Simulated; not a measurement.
Polarisabilities and homonuclear dispersion coefficients (atomic units). Method: scalar-relativistic Kohn-Sham, LDA (Slater exchange, Perdew-Wang correlation), spin-polarised, spherical densities, finite nucleus; Fermi nuclear charge, rms radius of each element as measured or else 0.836 A^(1/3) + 0.57 fm; computed with a radial shooting solver on a logarithmic mesh with Libxc functionals. Response by self-consistent Sternheimer equations with the Hartree and adiabatic LDA kernel, the relativistic mass of each level held fixed and spin-orbit coupling left out. For heavy and open-shell atoms this level of theory can miss by tens of per cent. "Uncoupled" leaves out the induced potential. Quadrupole and octupole values are given only where no p, d or f shell is open.

| species | configuration | alpha1 (bohr^3) | alpha1, uncoupled | alpha2 (bohr^5) | alpha3 (bohr^7) | C6 | C8 | recommended alpha1 |
|---|---|---|---|---|---|---|---|---|
| Hg | [Hg] | 33.77 | 68.38 | 245.6 | 3940 | 328.1 | 12500 | 33.91 +/- 0.34 |
| Tl+ | [Hg] | 19.33 | 38.69 | 89.20 | 936.8 | 155.7 | 3931 | - |
| Pb2+ | [Hg] | 12.95 | 25.32 | 44.11 | 350.7 | 89.96 | 1720 | - |
| Bi3+ | [Hg] | 9.389 | 17.94 | 25.41 | 163.6 | 57.58 | 890.3 | - |
| Po4+ | [Hg] | 7.149 | 13.38 | 16.05 | 87.13 | - | - | - |
| At5+ | [Hg] | 5.630 | 10.35 | 10.80 | 50.78 | 28.10 | 315.2 | - |
| Rn6+ | [Hg] | 4.546 | 8.224 | 7.599 | 31.60 | 20.78 | 204.7 | - |
| Fr7+ | [Hg] | 3.741 | 6.673 | 5.535 | 20.67 | 15.78 | 138.4 | - |
| Ra8+ | [Hg] | 3.126 | 5.506 | 4.141 | 14.07 | 12.24 | 96.59 | - |

Recommended values: Schwerdtfeger and Nagle, table of static dipole polarisabilities (2023 update), measured or computed.

Run times: 9 timed runs behind this took 1.5 to 1.7 s of wall time each (median 1.5 s), on one thread (processor not recorded).
